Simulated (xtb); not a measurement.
xtb input (GFN2-xTB):

```bash
xtb mol.xyz --gfn 2 --ohess tight --chrg 1 --uhf 0
```
mol.xyz:
```
3

Sc     0.46744282    -0.00918975    -0.05683234
F     -0.44088771     1.22000936    -1.01683863
F     -0.06809991    -1.26680007     1.05673260
```

End of the output:

```
   ------------------------------------------------------------------------
    298.15    0.494789E-02    0.759068E-02    0.312998E-01   -0.237091E-01
   ------------------------------------------------------------------------

         :::::::::::::::::::::::::::::::::::::::::::::::::::::
         ::                  THERMODYNAMIC                  ::
         :::::::::::::::::::::::::::::::::::::::::::::::::::::
         :: total free energy         -10.086483031429 Eh   ::
         ::.................................................::
         :: total energy              -10.062773910681 Eh   ::
         :: zero point energy           0.002642782928 Eh   ::
         :: G(RRHO) w/o ZPVE           -0.026351903677 Eh   ::
         :: G(RRHO) contrib.           -0.023709120749 Eh   ::
         :::::::::::::::::::::::::::::::::::::::::::::::::::::

optimized geometry written to: xtbopt.xyz

           -------------------------------------------------
          | TOTAL ENERGY              -10.062773910681 Eh   |
          | TOTAL ENTHALPY            -10.055183235198 Eh   |
          | TOTAL FREE ENERGY         -10.086483031429 Eh   |
          | GRADIENT NORM               0.000572964808 Eh/α |
          | HOMO-LUMO GAP               3.196303922694 eV   |
           -------------------------------------------------

------------------------------------------------------------------------
------------------------------------------------------------------------
 total:
 SCF:
 ANC optimizer:
 analytical hessian:
```
